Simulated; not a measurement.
Species: Hs VIII. Configuration: [Rn] 5f14 6d1.

Calculated with a radial shooting solver on a logarithmic mesh with Libxc functionals: Dirac Kohn-Sham, Slater X-alpha with alpha = 0.91, spin-unpolarised, spherical densities, finite nucleus; open shells are shared between the two j in proportion to 2j + 1; Fermi nuclear charge, rms radius 5.97 fm (estimated from 0.836 A^(1/3) + 0.57 fm).

Energy parts (eV):
part                   energy
total             -1171302.97
kinetic            1608060.47
electron-nucleus  -3171322.50
Hartree             415013.45
exchange            -23054.39

Orbitals (lengths in bohr, moments of r in powers of bohr; r(max) is where P^2 peaks; r(90%) holds 90 % of the orbital's charge):
[
 {"orbital": "1s1/2", "occ.": "2", "eigenvalue (eV)": "-173980.8", "r(90%)": "0.0199", "<r>": "0.01051", "<1/r>": "169.9", "r(max)": "0.005806"},
 {"orbital": "2s1/2", "occ.": "2", "eigenvalue (eV)": "-34876.71", "r(90%)": "0.0694", "<r>": "0.04312", "<1/r>": "44.99", "r(max)": "0.03710"},
 {"orbital": "2p1/2", "occ.": "2", "eigenvalue (eV)": "-33961.60", "r(90%)": "0.0588", "<r>": "0.03378", "<1/r>": "45.42", "r(max)": "0.02474"},
 {"orbital": "2p3/2", "occ.": "4", "eigenvalue (eV)": "-25075.36", "r(90%)": "0.0757", "<r>": "0.04646", "<1/r>": "27.57", "r(max)": "0.03605"},
 {"orbital": "3s1/2", "occ.": "2", "eigenvalue (eV)": "-9333.513", "r(90%)": "0.169", "<r>": "0.1136", "<1/r>": "15.93", "r(max)": "0.1062"},
 {"orbital": "3p1/2", "occ.": "2", "eigenvalue (eV)": "-8883.341", "r(90%)": "0.161", "<r>": "0.1053", "<1/r>": "15.95", "r(max)": "0.09682"},
 {"orbital": "3p3/2", "occ.": "4", "eigenvalue (eV)": "-6749.131", "r(90%)": "0.192", "<r>": "0.1279", "<1/r>": "11.19", "r(max)": "0.1188"},
 {"orbital": "3d3/2", "occ.": "4", "eigenvalue (eV)": "-6032.584", "r(90%)": "0.170", "<r>": "0.1091", "<1/r>": "11.10", "r(max)": "0.09001"},
 {"orbital": "3d5/2", "occ.": "6", "eigenvalue (eV)": "-5650.159", "r(90%)": "0.178", "<r>": "0.1154", "<1/r>": "10.33", "r(max)": "0.09551"},
 {"orbital": "4s1/2", "occ.": "2", "eigenvalue (eV)": "-2680.982", "r(90%)": "0.350", "<r>": "0.2438", "<1/r>": "6.814", "r(max)": "0.2349"},
 {"orbital": "4p1/2", "occ.": "2", "eigenvalue (eV)": "-2461.812", "r(90%)": "0.348", "<r>": "0.2394", "<1/r>": "6.734", "r(max)": "0.2291"},
 {"orbital": "4p3/2", "occ.": "4", "eigenvalue (eV)": "-1860.714", "r(90%)": "0.405", "<r>": "0.2811", "<1/r>": "5.109", "r(max)": "0.2696"},
 {"orbital": "4d3/2", "occ.": "4", "eigenvalue (eV)": "-1514.980", "r(90%)": "0.403", "<r>": "0.2727", "<1/r>": "4.945", "r(max)": "0.2555"},
 {"orbital": "4d5/2", "occ.": "6", "eigenvalue (eV)": "-1413.770", "r(90%)": "0.418", "<r>": "0.2840", "<1/r>": "4.672", "r(max)": "0.2662"},
 {"orbital": "4f5/2", "occ.": "6", "eigenvalue (eV)": "-957.9012", "r(90%)": "0.402", "<r>": "0.2636", "<1/r>": "4.457", "r(max)": "0.2185"},
 {"orbital": "4f7/2", "occ.": "8", "eigenvalue (eV)": "-928.4147", "r(90%)": "0.409", "<r>": "0.2689", "<1/r>": "4.355", "r(max)": "0.2230"},
 {"orbital": "5s1/2", "occ.": "2", "eigenvalue (eV)": "-737.8304", "r(90%)": "0.684", "<r>": "0.4856", "<1/r>": "3.141", "r(max)": "0.4698"},
 {"orbital": "5p1/2", "occ.": "2", "eigenvalue (eV)": "-641.4442", "r(90%)": "0.702", "<r>": "0.4948", "<1/r>": "3.038", "r(max)": "0.4751"},
 {"orbital": "5p3/2", "occ.": "4", "eigenvalue (eV)": "-473.7389", "r(90%)": "0.820", "<r>": "0.5786", "<1/r>": "2.405", "r(max)": "0.5527"},
 {"orbital": "5d3/2", "occ.": "4", "eigenvalue (eV)": "-331.9998", "r(90%)": "0.890", "<r>": "0.6167", "<1/r>": "2.199", "r(max)": "0.5744"},
 {"orbital": "5d5/2", "occ.": "6", "eigenvalue (eV)": "-307.6207", "r(90%)": "0.928", "<r>": "0.6428", "<1/r>": "2.086", "r(max)": "0.5971"},
 {"orbital": "5f5/2", "occ.": "6", "eigenvalue (eV)": "-142.6990", "r(90%)": "1.16", "<r>": "0.7680", "<1/r>": "1.693", "r(max)": "0.6554"},
 {"orbital": "5f7/2", "occ.": "8", "eigenvalue (eV)": "-137.9031", "r(90%)": "1.19", "<r>": "0.7857", "<1/r>": "1.651", "r(max)": "0.6685"},
 {"orbital": "6s1/2", "occ.": "2", "eigenvalue (eV)": "-199.0641", "r(90%)": "1.41", "<r>": "1.005", "<1/r>": "1.381", "r(max)": "0.9450"},
 {"orbital": "6p1/2", "occ.": "2", "eigenvalue (eV)": "-165.4855", "r(90%)": "1.52", "<r>": "1.073", "<1/r>": "1.277", "r(max)": "0.9964"},
 {"orbital": "6p3/2", "occ.": "4", "eigenvalue (eV)": "-131.0744", "r(90%)": "1.79", "<r>": "1.271", "<1/r>": "1.029", "r(max)": "1.179"},
 {"orbital": "6d3/2", "occ.": "0.4", "eigenvalue (eV)": "-89.5794", "r(90%)": "2.17", "<r>": "1.518", "<1/r>": "0.8450", "r(max)": "1.379"},
 {"orbital": "6d5/2", "occ.": "0.6", "eigenvalue (eV)": "-85.8465", "r(90%)": "2.25", "<r>": "1.578", "<1/r>": "0.8088", "r(max)": "1.437"}
]

The highest occupied level is 6d5/2 at -85.846 eV. The electron density at the nucleus is 2.46e+07 e/bohr^3. For comparison, the ionisation energy in NIST's Atomic Spectra Database is 91.7 eV (semi-empirical). In exact Kohn-Sham theory the highest level is minus the ionisation energy, but local and semilocal functionals leave it too shallow, through self-interaction and a potential that decays too fast; potentials with the right tail come closer. The density falls to 0.001 e/bohr^3 at r = 2.77 bohr.

Beside tabulated values, note that spin-unpolarised runs miss the spin-polarisation part of the exchange energy of open shells.

Cost: the run behind this took 0.25 s (wall time) on one thread (processor not recorded).
